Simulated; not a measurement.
Problem. Species: Cm2+. Configuration: [Rn] 5f8. Calculated with a radial shooting solver on a logarithmic mesh with Libxc functionals: Dirac Kohn-Sham, PBEsol, spin-unpolarised, spherical densities, point nucleus; open shells fill j = l - 1/2 first. Some entries of the table are withheld. Estimate them.

orbital  occ.  eigenvalue (eV)  r(max) (bohr)  <r> (bohr)
1s1/2       2        -128610.9       0.007487     0.01278
2s1/2       2        -24423.29        0.04539     0.05283
2p1/2       2        -23574.46        0.03201         (1)
2p3/2       4        -18832.20        0.04149         (2)
3s1/2       2        -6256.903         0.1285      0.1379
3p1/2       2        -5872.685            (3)      0.1292
3p3/2       4        -4767.678            (4)      0.1486
3d3/2       4              (5)         0.1052      0.1278
3d5/2       6              (6)         0.1102      0.1334
4s1/2       2        -1641.832         0.2853      0.2985
4p1/2       2        -1466.944         0.2809      0.2962
4p3/2       4        -1172.577         0.3168      0.3338
4d3/2       4        -898.3711         0.3038      0.3288
4d5/2       6        -845.1049         0.3139      0.3398
4f5/2       6        -483.9083         0.2642      0.3251
4f7/2       8        -469.5273         0.2686      0.3304
5s1/2       2        -380.5033         0.5860      0.6137
5p1/2       2        -310.4989         0.6005      0.6354
5p3/2       4        -237.1564         0.6734      0.7157
5d3/2       4        -135.4409         0.7198      0.7919
5d5/2       6        -124.5517         0.7432      0.8200
6s1/2       2         -66.0728          1.241       1.360
6p1/2       2         -45.7770            (7)       1.521
6p3/2       4         -34.3698            (8)       1.777
5f5/2       6         -17.1623         0.9200       1.258
5f7/2       2         -15.8568         0.9396       1.304
7s1/2       0         -14.8146          3.046       3.392
6d3/2       0         -13.5000          2.148       2.649
6d5/2       0         -12.7784          2.253       2.776

Solution. 
(1) 2p1/2 <r> (bohr): 0.04254
(2) 2p3/2 <r> (bohr): 0.05334
(3) 3p1/2 r(max) (bohr): 0.1186
(4) 3p3/2 r(max) (bohr): 0.1374
(5) 3d3/2 eigenvalue (eV): -4172.831
(6) 3d5/2 eigenvalue (eV): -3954.426
(7) 6p1/2 r(max) (bohr): 1.352
(8) 6p3/2 r(max) (bohr): 1.562

The calculation behind this took 0.35 s of wall time on one thread (processor not recorded).
